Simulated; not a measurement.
`F[Si]1([GeH3])CO1` → `F[SiH]1CO1` + `[GeH2]`  (germylene loss)

Program: an electronic-structure code. Geometries: PBE0-D4/def2-TZVP. ΔE: electronic, gas phase. CCSD(T)/CBS is the MP2 limit (def2-TZVPP, def2-QZVPP) plus CCSD(T) − MP2 in def2-TZVPP, frozen cores. Functionals use def2-TZVPP. For Ge outer-core shells are correlated without core-valence functions, which leaves a few kJ/mol of doubt a bond. Scalar relativity is left out up to krypton.

`F[Si]1([GeH3])CO1`:

```xyz
10

F    -2.032   -0.420   -0.821
Si   -0.513   -0.369   -0.343
Ge   -0.231    1.352    1.255
C     0.752   -1.188   -1.325
O     0.220   -1.817   -0.080
H     1.262    1.455    1.585
H    -1.025    1.014    2.524
H    -0.730    2.684    0.680
H     0.484   -1.753   -2.216
H     1.813   -0.959   -1.258
```

`F[SiH]1CO1`:

Cartesian coordinates in Å:
```
F 0.232 0.369 2.091
Si 0.507 0.397 0.531
C -0.460 -0.582 -0.612
O -0.699 0.894 -0.453
H 1.860 0.932 0.330
H -0.130 -0.842 -1.615
H -1.311 -1.169 -0.271
```

`[GeH2]`:

Cartesian coordinates in Å:
```
Ge -0.358 0.538 0.376
H 0.517 -0.729 0.791
H -0.159 0.192 -1.167
```

```
             level  ΔE (eV)
            PBE-D4     2.03
           ωB97M-V     1.84
            B2PLYP     1.83
            r2SCAN     2.10
     HF/def2-TZVPP     1.54
CCSD(T)/def2-TZVPP     1.97
     HF/def2-QZVPP     1.52
SCS-MP2/def2-QZVPP     1.91
```

Problem. What does CCSD(T)/CBS give? (An estimate is asked.)

Solution. The program gave: +1.94 eV. The listed levels differ from it by 0.09, -0.10, -0.11, 0.16, -0.40, 0.03, -0.42, -0.03 eV.

Largest T1 diagnostic among the species: 0.013.

In def2-TZVPP, CCSD(T) changes the Hartree–Fock value by +0.43 eV (the triples alone add +0.07 eV) and MP2 changes it by +0.56 eV. The D4 term adds +0.13 eV with B3LYP and +0.07 eV with PBE0; it sums over pairs of atoms, weighted by their polarisabilities, and B3LYP, whose exchange is more repulsive, gets the larger term.

B3LYP here is the variant with VWN-RPA as its local correlation; programs differ in this.

CCSD(T)/CBS has its own doubt, a few kJ/mol and more with outer-core shells, so smaller differences from it don't rank the levels.

Wall times of runs on species here (3 to 10 atoms): PBE-D4/def2-TZVPP single point (3 runs), 0.6 to 2.7 s each on 2 to 4 threads; B97M-V/def2-TZVPP single point (2 runs), 1.7 to 7 s each on 2 threads; CCSD(T)/def2-QZVPP single point, 6.5 s on 2 threads; PBE0-D4/def2-TZVP relaxation (3 runs), 2.7 to 64 s each on 2 to 4 threads; MP2/def2-QZVPP single point (2 runs), 10 to 25 s each on 2 to 4 threads; CCSD(T)/def2-TZVPP single point (3 runs), 1.2 s to 4 min each on 2 to 4 threads. They ran on Arm Neoverse V1 or Arm Neoverse V2 (where recorded). Some hosts were shared, and the program was a development build.
